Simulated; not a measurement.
**Molecular dynamics of Ti$_{4}$HSe$_{8}$**

The input (input.yaml):

```yaml
accuracy: low
crystal:
  lattice:
    - [7.08, 0.0, 0.0]
    - [-3.54, 6.13146, 0.0]
    - [0.0, 0.0, 14.9]
  atoms:
    - { symbol: Ti, position: [-0.0057357, 0.00077747, 0.1591167] }
    - { symbol: Se, position: [0.36086762, 0.19247803, 0.27357154] }
    - { symbol: Se, position: [0.17342069, 0.34831252, 0.05880773] }
    - { symbol: Ti, position: [0.00665095, 0.51402541, 0.16003882] }
    - { symbol: Se, position: [0.33445777, 0.67367681, 0.26490211] }
    - { symbol: Se, position: [0.16765379, 0.84682674, 0.05720532] }
    - { symbol: Ti, position: [0.50492971, 0.01272657, 0.16004665] }
    - { symbol: Se, position: [0.82874468, 0.18139434, 0.26715491] }
    - { symbol: Se, position: [0.66680816, 0.34108185, 0.05797885] }
    - { symbol: Ti, position: [0.50569933, 0.5204818, 0.16005456] }
    - { symbol: Se, position: [0.84058454, 0.68452236, 0.26509552] }
    - { symbol: Se, position: [0.67155044, 0.84758663, 0.05595994] }
    - { symbol: H, position: [0.11240781, 0.14949987, 0.27416133] }
basis:
  ecutwfc: 420.0
kpoints:
  mp_grid: { grid: [3, 3, 1] }
hamiltonian:
  xc: pbe
  dispersion: d3bj
  pseudopotentials: { kind: paw, paw: { folder: soft_1 } }
scf:
  occupations: { method: fermi_dirac, width: 0.1 }
  lower_state_search: "off"
md:
  timestep: 0.5
  n_steps: 250
  ensemble: nvt_nose_hoover
  temperature: 300.0
  initial_velocities: maxwell_boltzmann
  seed: 698351
  nose_hoover: { tau: 100.0, chain_length: 3 }
```

Launched with:

```bash
$ dft run input.yaml --threads 4 --pin off --max-ram 10240MiB --backend cpu --events-out ev --progress --plain --runs-dir out
```

It starts from a relaxed structure.

Output, in part (step lines):

```
md step     0: t =     0.00 fs  T =   300.0 K  F+E_penalty+E_count = -53783.73326856 eV  E_kin = 0.465336 eV  conserved = -53783.26793256 eV  (10 SCF iters)
[... lines left out ...]
```

The steps, from the saved trajectory:

```json
{"time (fs)": "0", "T (K)": "300", "potential energy less start (eV)": "0.000", "conserved less start (meV/atom)": "0.00"}
{"time (fs)": "4", "T (K)": "288", "potential energy less start (eV)": "0.018", "conserved less start (meV/atom)": "0.00"}
{"time (fs)": "8", "T (K)": "268", "potential energy less start (eV)": "0.050", "conserved less start (meV/atom)": "0.00"}
{"time (fs)": "12", "T (K)": "247", "potential energy less start (eV)": "0.082", "conserved less start (meV/atom)": "0.00"}
{"time (fs)": "16", "T (K)": "228", "potential energy less start (eV)": "0.113", "conserved less start (meV/atom)": "0.00"}
{"time (fs)": "20", "T (K)": "208", "potential energy less start (eV)": "0.144", "conserved less start (meV/atom)": "0.00"}
{"time (fs)": "24", "T (K)": "183", "potential energy less start (eV)": "0.184", "conserved less start (meV/atom)": "0.00"}
{"time (fs)": "28", "T (K)": "144", "potential energy less start (eV)": "0.245", "conserved less start (meV/atom)": "0.01"}
{"time (fs)": "32", "T (K)": "123", "potential energy less start (eV)": "0.279", "conserved less start (meV/atom)": "0.00"}
{"time (fs)": "36", "T (K)": "109", "potential energy less start (eV)": "0.302", "conserved less start (meV/atom)": "0.00"}
{"time (fs)": "40", "T (K)": "84", "potential energy less start (eV)": "0.343", "conserved less start (meV/atom)": "0.01"}
{"time (fs)": "44", "T (K)": "65", "potential energy less start (eV)": "0.373", "conserved less start (meV/atom)": "0.01"}
{"time (fs)": "48", "T (K)": "57", "potential energy less start (eV)": "0.388", "conserved less start (meV/atom)": "0.01"}
{"time (fs)": "52", "T (K)": "54", "potential energy less start (eV)": "0.392", "conserved less start (meV/atom)": "0.00"}
{"time (fs)": "56", "T (K)": "55", "potential energy less start (eV)": "0.394", "conserved less start (meV/atom)": "0.00"}
{"time (fs)": "60", "T (K)": "52", "potential energy less start (eV)": "0.399", "conserved less start (meV/atom)": "0.01"}
{"time (fs)": "64", "T (K)": "68", "potential energy less start (eV)": "0.377", "conserved less start (meV/atom)": "0.00"}
{"time (fs)": "68", "T (K)": "77", "potential energy less start (eV)": "0.367", "conserved less start (meV/atom)": "0.00"}
{"time (fs)": "72", "T (K)": "82", "potential energy less start (eV)": "0.363", "conserved less start (meV/atom)": "0.01"}
{"time (fs)": "76", "T (K)": "111", "potential energy less start (eV)": "0.324", "conserved less start (meV/atom)": "0.00"}
{"time (fs)": "80", "T (K)": "143", "potential energy less start (eV)": "0.281", "conserved less start (meV/atom)": "0.00"}
{"time (fs)": "84", "T (K)": "153", "potential energy less start (eV)": "0.273", "conserved less start (meV/atom)": "0.01"}
{"time (fs)": "88", "T (K)": "171", "potential energy less start (eV)": "0.253", "conserved less start (meV/atom)": "0.01"}
{"time (fs)": "92", "T (K)": "206", "potential energy less start (eV)": "0.210", "conserved less start (meV/atom)": "0.00"}
{"time (fs)": "96", "T (K)": "224", "potential energy less start (eV)": "0.193", "conserved less start (meV/atom)": "0.00"}
{"time (fs)": "100", "T (K)": "229", "potential energy less start (eV)": "0.197", "conserved less start (meV/atom)": "0.01"}
{"time (fs)": "104", "T (K)": "246", "potential energy less start (eV)": "0.182", "conserved less start (meV/atom)": "0.01"}
{"time (fs)": "108", "T (K)": "266", "potential energy less start (eV)": "0.163", "conserved less start (meV/atom)": "0.00"}
{"time (fs)": "112", "T (K)": "261", "potential energy less start (eV)": "0.182", "conserved less start (meV/atom)": "0.01"}
{"time (fs)": "116", "T (K)": "261", "potential energy less start (eV)": "0.190", "conserved less start (meV/atom)": "0.00"}
{"time (fs)": "120", "T (K)": "254", "potential energy less start (eV)": "0.210", "conserved less start (meV/atom)": "0.00"}
{"time (fs)": "124", "T (K)": "235", "potential energy less start (eV)": "0.248", "conserved less start (meV/atom)": "0.01"}
```

All steps were run. The conserved energy stayed within 0.0081 meV per atom of its start (net change 0.0064 meV per atom), so the integration is sound. The mean temperature of the second half is 38 % below the set value. A run of 0.12 ps of so small a system gives no equilibrium averages. Limits of this set-up: coarse k mesh, slab without dipole correction, odd electron count without spin, low accuracy level.

Mean squared displacements from the first frame to the last, about the centre of mass: Ti 0.01 Å², Se 0.01 Å², H 0.02 Å².

Last frame:

```xyz
13
Lattice="7.0800 0.0000 0.0000 -3.5400 6.1315 0.0000 0.0000 0.0000 14.9000" Properties=species:S:1:pos:R:3
Ti -0.087 -0.017 2.418
Se 1.826 1.200 4.067
Se 0.083 2.163 0.937
Ti -1.735 3.215 2.367
Se -0.032 4.130 3.947
Se -1.877 5.135 0.853
Ti 3.544 0.071 2.323
Se 5.195 1.097 3.916
Se 3.436 2.199 0.822
Ti 1.800 3.221 2.451
Se 3.588 4.180 3.980
Se 1.801 5.095 0.836
H 0.135 0.850 4.121
```

Time of the run: 21 min on 4 threads of Arm Neoverse V2, on a shared host, peak memory 1.8 GiB.
